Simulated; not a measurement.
Effect of the nuclear size on neutral moscovium, [Rn] 5f14 6d10 7s2 7p3. Calculated with a radial shooting solver on a logarithmic mesh with Libxc functionals: Dirac Kohn-Sham, BLYP, spin-unpolarised, spherical densities, finite nucleus; open shells are shared between the two j in proportion to 2j + 1; Fermi nuclear charge, rms radius 6.1 fm. The rms radius is varied about that value; shifts are against it.

rms radius (fm)  total energy shift (eV)  density at nucleus (e/bohr^3)  1s1/2 shift (meV)  2s1/2 shift (meV)  6s1/2 shift (meV)  6p1/2 shift (meV)  7s1/2 shift (meV)  7p1/2 shift (meV)  7p3/2 shift (meV)
5.2369                              -986                      5.373e+07            -345000             -76400               -413              -66.5              -58.9              -4.53               2.69
5.5177                              -667                        5.1e+07            -233000             -51600               -279              -45.0              -39.8              -3.07               1.82
6.1036                                 0                      4.611e+07              0.000              0.000              0.000              0.000              0.000              0.000              0.000
6.4637                               410                      4.354e+07             143000              31700                171               27.8               24.4               1.90              -1.12
7.4342                              1520                      3.785e+07             530000             117000                632                103               90.0               7.07              -4.17

Slopes of the eigenvalues against <r^2> in GHz/fm^2, as finite differences over the two radii next to the reference (eigenvalue slopes, not the field-shift constants of lines): 1s1/2 8030000, 2s1/2 1780000, 6s1/2 9610, 6p1/2 1550, 7s1/2 1370, 7p1/2 106, 7p3/2 -62.8.

Time and hardware: 5 timed runs behind this took 0.18 s of wall time each, on one thread (processor not recorded).
